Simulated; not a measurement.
Hf0.5+, 71.5 electrons, occupied as [Xe] 4f14 6s2 5d(up 1.25, down 0.25) (fractional occupations, a model configuration). Calculated with a radial shooting solver on a logarithmic mesh with Libxc functionals: scalar-relativistic Kohn-Sham, r2SCAN, spin-polarised, spherical densities, finite nucleus; meta-GGA in the generalised Kohn-Sham scheme; Fermi nuclear charge, rms radius 5.347 fm.

Unscreened Slater integrals over Kohn-Sham orbitals (cm^-1). They are taken over the spin-up orbitals.

integral,value
"F0(5d,5d)",87974
"F2(5d,5d)",43559
"F4(5d,5d)",28019
"F0(5d,6s)",69055
"G2(5d,6s)",22480
"F0(5d,4f)",117220
"F2(5d,4f)",24772
"F4(5d,4f)",11469
"G1(5d,4f)",10777
"G3(5d,4f)",8676.8
"G5(5d,4f)",6587.5
"F0(6s,6s)",60836
"F0(6s,4f)",79658
"G3(6s,4f)",2430.4
"F0(4f,4f)",302380
"F2(4f,4f)",143320
"F4(4f,4f)",89863
"F6(4f,4f)",64637

Derived for the open shells (J is the average intra-shell exchange parameter used in DFT+U). 5d: Racah B = F2/49 - 5 F4/441 = 571.3 cm^-1, C = 35 F4/441 = 2224 cm^-1, C/B = 3.89, F4/F2 = 0.643, J = (F2 + F4)/14 = 5113 cm^-1.

Run time: the calculation behind this took 0.31 s (wall time) on one thread (processor not recorded).
